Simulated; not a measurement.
Ionisation ladder of vanadium, from V2+ to V11+. Each ion is in the ground configuration listed by NIST, and IE = E(next ion) - E(this ion). Method: scalar-relativistic Kohn-Sham, PBE, spin-unpolarised, spherical densities, point nucleus; computed with a radial shooting solver on a logarithmic mesh with Libxc functionals.

species  configuration  IE, Delta-SCF (eV)  <r> HOMO (bohr)  IE, NIST (eV)       kind  error (eV)
V2+           [Ar] 3d3              28.897             1.32         29.311       exp.      -0.414
V3+           [Ar] 3d2              45.873             1.18         46.709       exp.      -0.836
V4+           [Ar] 3d1              65.224             1.08         65.282       exp.      -0.058
V5+               [Ar]              128.82            0.943         128.13       exp.        +0.7
V6+       [Ne] 3s2 3p5              152.26            0.917          150.7  semi-emp.        +1.5
V7+       [Ne] 3s2 3p4              176.62            0.893          173.6  semi-emp.        +3.1
V8+       [Ne] 3s2 3p3              201.81            0.870          206.0  semi-emp.        -4.2
V9+       [Ne] 3s2 3p2              227.76            0.850          230.5  semi-emp.        -2.7
V10+      [Ne] 3s2 3p1              254.33            0.830          254.8  semi-emp.        -0.5
V11+          [Ne] 3s2              309.53            0.810          308.5  semi-emp.        +1.0

Reference values: NIST Atomic Spectra Database (exp. = measured, semi-emp. = semi-empirical, theory = theoretical value adopted there). The ionisation energy per charge of the ion left behind rises most, in proportion, at V5+ ([Ar]), from 13.045 to 21.469 eV. Against the entries that are not theoretical the mean signed error is -0.3 % and the largest -2.0 %. Spin polarisation and multiplet splitting are left out, so open shells lie too high by an amount that depends on their filling.

Beside tabulated values, note that spin-unpolarised runs miss the spin-polarisation part of the exchange energy of open shells.

Timing: 11 timed runs behind this took 0.05 to 2.7 s of wall time each (median 0.06 s), on one thread (processor not recorded).
